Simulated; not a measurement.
Tm3+, 66 electrons, occupied as [Kr] 4d10 4f12 5s2 5p5.75 6s0.25 (fractional occupations, a model configuration). All-electron calculation, scalar-relativistic Kohn-Sham, AM05, spin-polarised, spherical densities, point nucleus; open shells are filled with parallel spins first (spin-orbit coupling, left out, can overturn this in heavy ions). Program: a radial shooting solver on a logarithmic mesh with Libxc functionals.

Normalised radial functions P(r) = r R(r), r in bohr:

r,5s down,4f up,5d down
0.001141,0.0579,0.0000,0.0000
0.001786,0.0811,0.0000,0.0000
0.002796,0.1100,0.0000,0.0001
0.004412,0.1425,0.0000,0.0002
0.006905,0.1678,0.0000,0.0006
0.01081,0.1663,0.0001,0.0021
0.01692,0.1062,0.0003,0.0068
0.02648,-0.0366,0.0017,0.0203
0.04144,-0.2171,0.0081,0.0541
0.06486,-0.2500,0.0337,0.1210
0.1023,0.0642,0.1221,0.2025
0.1602,0.3910,0.3475,0.1853
0.2507,-0.0083,0.7431,-0.0531
0.3924,-0.5763,1.1120,-0.3197
0.6142,0.1067,1.1158,-0.1558
0.9613,1.0304,0.7718,0.3846
1.505,0.7931,0.3777,0.7511
2.374,0.1942,0.1176,0.6215
3.715,0.0128,0.0191,0.2489
5.815,0.0001,0.0010,0.0358
9.102,0.0000,0.0000,0.0010

5s down: eigenvalue -84.804 eV, 4 radial nodes at r = 0.0241, 0.0958, 0.249, 0.589 bohr, <r> = 1.21 bohr, 90 % of the charge inside 1.74 bohr. 4f up: eigenvalue -38.172 eV, 0 radial nodes, <r> = 0.742 bohr, 90 % of the charge inside 1.27 bohr. 5d down (empty): eigenvalue -25.586 eV, 2 radial nodes at r = 0.233, 0.709 bohr, <r> = 2.04 bohr, 90 % of the charge inside 3.10 bohr.

The run behind this took 0.37 s of wall time on one thread (processor not recorded).
